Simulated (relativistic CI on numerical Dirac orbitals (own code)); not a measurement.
## Db³⁵⁺: q coefficients and field-shift factors

Method of calculation: Dirac-Coulomb-Breit CI, separate exchange-only KLI orbitals for each configuration, derivatives by finite differences, unscaled Slater integrals, QED left out (own radial code, finite nucleus).

CI space (outside the closed core [Kr] 4d10 4f14 5s2): 5p⁶5d², 5p⁶5d5f, 5p⁵5d³, 5p⁶5f², 5p⁶5d6s, 5p⁶5f6s, 5p⁶5d6p. Double excitations out of closed p, d and f shells are left out; levels of such configurations are missing from the list, as are those of other unlisted configurations, and high levels can miss mixing partners.

With x = (α/α₀)² − 1 an excitation energy changes as ω = ω₀ + qx; K = 2q/ω₀ is the relative enhancement. Terms are leading LS components, so labels can repeat. The field-shift factor is F = δν/δ⟨r²⟩ for the transition from the lowest level.

Lowest level 5p⁶5d² ³F2.

```tsv
Level	ω₀ (cm⁻¹)	q (cm⁻¹)	K	F (GHz/fm²)
5p⁶5d² ³P0	52281	4051	0.155	3.3
5p⁶5d² ³F3	211237	223500	2.12	50.7
5p⁶5d² ³P2	234887	222900	1.9	52.7
5p⁶5d² ³P1	243331	224000	1.84	52.7
5p⁶5d² ¹G4	246351	225200	1.83	53.1
5p⁶5d² ³F4	442558	445900	2.02	103
5p⁶5d² ¹D2	459971	447500	1.95	106
5p⁶5d² ¹S0	513350	444600	1.73	107
5p⁵5d³ ³D°2	1141027	79480	0.139	125
5p⁵5d³ ⁵D°1	1154552	88220	0.153	127
5p⁵5d³ ⁵D°0	1162169	79240	0.136	126
5p⁵5d³ ³F°3	1174127	78230	0.133	126
5p⁵5d³ ⁵F°3	1324735	298300	0.45	175
5p⁵5d³ ⁵S°2	1339831	301000	0.449	175
5p⁵5d³ ⁵G°4	1343279	300400	0.447	176
5p⁵5d³ ³F°2	1354755	304700	0.45	175
5p⁵5d³ ⁵D°1	1358670	300700	0.443	172
5p⁵5d³ ³P°0	1366863	297900	0.436	174
5p⁵5d³ ³G°5	1367757	301300	0.441	178
5p⁵5d³ ³G°3	1368197	301900	0.441	176
5p⁵5d³ ³F°4	1369167	299100	0.437	177
5p⁵5d³ ³H°6	1374167	296200	0.431	178
5p⁵5d³ ³G°4	1391474	299700	0.431	178
```

At this charge energies of transitions that change n are usually good to better than 1 %, and those within a shell (Δn = 0) to a few per cent. Terms inside the open d or f shell come out 10 to 20 % too wide with unscaled integrals.
